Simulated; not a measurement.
Results of a calculation; reference values are marked as such.
Correlation energies from several functionals, in hartree. Species: Mg [Ne] 3s2; Br32+ [He] 2s1; Po4+ [Hg]; Ca2+ [Ar]; Be [He] 2s2. Level of theory: non-relativistic Kohn-Sham, exchange-only B88, spin-polarised, spherical densities, point nucleus (a radial shooting solver on a logarithmic mesh with Libxc functionals). Every spin shell is full or empty, so the densities are truly spherical. Functionals are evaluated on that one density, not self-consistently.

| functional | Mg | Br32+ | Po4+ | Ca2+ | Be |
|---|---|---|---|---|---|
| PW92 | -0.88675 | -0.33711 | -8.5816 | -1.5123 | -0.22383 |
| VWN5 | -0.89086 | -0.33792 | -8.6163 | -1.5193 | -0.22457 |
| PZ | -0.88416 | -0.33746 | -8.5901 | -1.5095 | -0.22356 |
| Wigner | -0.60421 | -0.11923 | -4.3597 | -0.94668 | -0.18329 |
| Chachiyo | -0.86963 | -0.33415 | -8.4920 | -1.4864 | -0.21866 |
| PBE | -0.40781 | -0.058866 | -5.0407 | -0.73949 | -0.084758 |
| PBEsol | -0.48224 | -0.077884 | -5.6379 | -0.85772 | -0.10380 |
| LYP | -0.46019 | -0.093489 | -4.4364 | -0.78859 | -0.094907 |
| P86 | -0.46224 | -0.21711 | -5.6623 | -0.84189 | -0.092767 |
| AM05 | -0.79719 | -0.29524 | -8.0964 | -1.3766 | -0.19594 |
| OP (B88) | -0.44311 | -0.090270 | -4.3586 | -0.76764 | -0.099352 |
| TPSS | -0.41241 | -0.057327 | -5.0391 | -0.74392 | -0.086339 |
| revTPSS | -0.42583 | -0.059205 | -5.0779 | -0.75973 | -0.091950 |
| r2SCAN | -0.41327 | -0.062665 | -5.0810 | -0.73141 | -0.083267 |
| Tao-Mo | -0.36761 | -0.041682 | -4.9330 | -0.68532 | -0.063846 |

Time and hardware: 5 timed runs behind this took 0.07 to 0.24 s of wall time each (median 0.11 s), on one thread (processor not recorded).
